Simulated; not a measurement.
Values are calculated unless marked as measured or tabulated.
Se9+, configuration [Ne] 3s1.75 3p6 3d7 4d0.25 (fractional occupations, a model configuration).

Code: a radial shooting solver on a logarithmic mesh with Libxc functionals. Model: Dirac Kohn-Sham, PW91, spin-unpolarised, spherical densities, finite nucleus; open shells fill j = l - 1/2 first; Fermi nuclear charge, rms radius 4.14 fm.

Energy parts (hartree):
total: -2397.59891
kinetic: 2456.06431
electron-nucleus: -5599.83685
Hartree: 827.83614
exchange-correlation: -81.66250

Orbitals (lengths in bohr, moments of r in powers of bohr):
| orbital | occ. | eigenvalue (hartree) | <r^2> | small-component weight |
|---|---|---|---|---|
| 1s1/2 | 2 | -467.3308 | 0.002616 | 1.52e-02 |
| 2s1/2 | 2 | -66.88322 | 0.04512 | 2.98e-03 |
| 2p1/2 | 2 | -60.82808 | 0.03477 | 2.98e-03 |
| 2p3/2 | 4 | -59.29062 | 0.03622 | 2.91e-03 |
| 3s1/2 | 1.75 | -14.98799 | 0.3510 | 7.65e-04 |
| 3p1/2 | 2 | -12.89717 | 0.3566 | 7.21e-04 |
| 3p3/2 | 4 | -12.65697 | 0.3676 | 7.05e-04 |
| 3d3/2 | 4 | -9.06572 | 0.3634 | 6.10e-04 |
| 3d5/2 | 3 | -9.02469 | 0.3668 | 6.05e-04 |
| 4d3/2 | 0.25 | -3.86160 | 2.656 | 1.66e-04 |
| 4d5/2 | 0 | -3.85334 | 2.670 | 1.65e-04 |

The highest occupied level is 4d3/2 at -105.08 eV. The electron density at the nucleus is 3.968e+04 e/bohr^3.

The calculation behind this took 0.1 s (wall time) on one thread (processor not recorded).
